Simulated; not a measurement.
Gas-phase electronic energies from the program, PBE0-D4/def2-TZVP geometries. CCSD(T)/CBS adds triple-zeta CCSD(T) − MP2 to the extrapolated MP2 energy (def2 sets, frozen cores). This one scheme is used for every species. DFT in def2-TZVPP. B3LYP here is the variant with VWN-RPA as its local correlation; programs differ in this. Elements past krypton have def2 core potentials. For In outer-core shells are correlated without core-valence functions, which leaves a few kJ/mol of doubt a bond. One conformer a species, not always the lowest.

`C[O][In]([OH])[SH]` + NH₃ → `[NH2][In]([OH])[SH]` + CH₃OH  (ligand exchange at the In–O bond)

Q: Is it downhill or uphill in electronic energy at CCSD(T)/CBS, and by how much? (Best estimate.)

A: The calculation gave: Uphill: ΔE = +0.14 eV.

Q: What do these levels give: PBE0-D4, ωB97X-V, PBE, B3LYP, MP2/def2-QZVPP, CCSD/CBS(def2)? (An estimate is asked.)

A: The calculation gave: PBE0-D4 0.11, ωB97X-V 0.14, PBE 0.14, B3LYP 0.14, MP2/def2-QZVPP 0.14, CCSD/CBS(def2) 0.13 eV.

Largest T1 diagnostic among the species: 0.016.

From PBE to PBE0 (25 % exact exchange), in def2-TZVPP and without D4, ΔE moves by −0.04 eV.

Wall times of runs on species here (4 to 10 atoms): PBE0-D4/def2-TZVPP single point (4 runs), 0.46 to 4.9 s each on 2 to 4 threads; CCSD(T)/def2-QZVPP single point (2 runs), 10 to 87 s each on 2 threads. They ran on AMD EPYC 7B13 or AMD EPYC 7R13 (where recorded). Some hosts were shared, and the program was a development build.
